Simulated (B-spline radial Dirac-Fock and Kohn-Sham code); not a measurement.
These are calculated numbers from a radial finite-basis atomic code; the model is relaxed Dirac-Fock hole states (ΔSCF) with Breit and QED corrections and a finite nucleus. Free atoms and ions in their tabulated ground configurations, energies from the vacuum level.

Task: Order these levels by binding energy, lowest first.
A. Ac³⁺ 3d3/2
B. Lr 3d5/2
C. Np²⁺ 3p3/2
D. Mo⁴⁺ 2s
E. Pu 3d5/2
F. Mo⁺ 2s

Result: F (2887.5 eV), D (2934.4 eV), A (3402.4 eV), E (3781.9 eV), C (4456.7 eV), B (4886.9 eV).
